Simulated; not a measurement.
Ionisation ladder of uranium, from U44+ to U65+. Each ion is in the ground configuration listed by NIST, and IE = E(next ion) - E(this ion). All-electron calculation, scalar-relativistic Kohn-Sham, LDA (Slater exchange, VWN5 correlation), spin-polarised, spherical densities, finite nucleus; open shells are filled with parallel spins first (spin-orbit coupling, left out, can overturn this in heavy ions); Fermi nuclear charge, rms radius 5.8571 fm. Program: a radial shooting solver on a logarithmic mesh with Libxc functionals.

species      configuration  E (hartree)  IE, Delta-SCF (eV)  -e(HOMO) (eV)     HOMO  IE, NIST (eV)       kind  error (eV)
U44+         [Kr] 4d10 4f2  -26734.0553              2135.9         2099.3    4f up           2140     theory        -4.1
U45+         [Kr] 4d10 4f1  -26655.5636              2211.1         2174.1    4f up           2220     theory        -8.9
U46+             [Kr] 4d10  -26574.3069              2602.5         2569.3       4d           2578     theory       +24.5
U47+              [Kr] 4d9  -26478.6679              2673.0         2639.7  4d down           2646     theory       +27.0
U48+              [Kr] 4d8  -26380.4361              2744.0         2710.5  4d down           2718     theory       +26.0
U49+              [Kr] 4d7  -26279.5968              2815.3         2781.6  4d down           2794     theory       +21.3
U50+              [Kr] 4d6  -26176.1375              2886.8         2853.1  4d down           2867     theory       +19.8
U51+              [Kr] 4d5  -26070.0480              2976.0         2941.3    4d up           2938     theory       +38.0
U52+              [Kr] 4d4  -25960.6815              3049.8         3014.9    4d up           3073     theory       -23.2
U53+              [Kr] 4d3  -25848.6045              3123.9         3088.8    4d up           3147     theory       -23.1
U54+              [Kr] 4d2  -25733.8027              3198.4         3163.2    4d up           3228     theory       -29.6
U55+              [Kr] 4d1  -25616.2638              3273.1         3237.8    4d up           3301     theory       -27.9
U56+                  [Kr]  -25495.9781              3687.0         3652.9       4p           3602     theory       +85.0
U57+     [Ar] 3d10 4s2 4p5  -25360.4836              3760.5         3726.7  4p down           3675     theory       +85.5
U58+     [Ar] 3d10 4s2 4p4  -25222.2868              3833.2         3799.9  4p down           3753     theory       +80.2
U59+     [Ar] 3d10 4s2 4p3  -25081.4191              3924.7         3889.9    4p up           3827     theory       +97.7
U60+     [Ar] 3d10 4s2 4p2  -24937.1882              3999.6         3965.0    4p up           4214     theory      -214.4
U61+     [Ar] 3d10 4s2 4p1  -24790.2047              4073.6         4039.5    4p up           4299     theory      -225.4
U62+         [Ar] 3d10 4s2  -24640.5029              4535.1         4500.9       4s           4513     theory       +22.1
U63+         [Ar] 3d10 4s1  -24473.8424              4619.3         4585.1    4s up           4598  semi-emp.       +21.3
U64+             [Ar] 3d10  -24304.0853              7473.0         7393.5       3d           7393     theory       +80.0
U65+              [Ar] 3d9  -24029.4578              7642.4         7562.4  3d down           7550     theory       +92.4

Reference values: NIST Atomic Spectra Database (exp. = measured, semi-emp. = semi-empirical, theory = theoretical value adopted there). The ionisation energy per charge of the ion left behind rises most, in proportion, at U64+ ([Ar] 3d10), from 72.177 to 114.97 eV. Open shells are spherical and high-spin; term and fine-structure splittings are not resolved. Spin-orbit splitting is averaged out at the scalar-relativistic level.

Cost: 23 timed runs behind this took 0.14 to 0.2 s of wall time each (median 0.18 s), on one thread (processor not recorded).
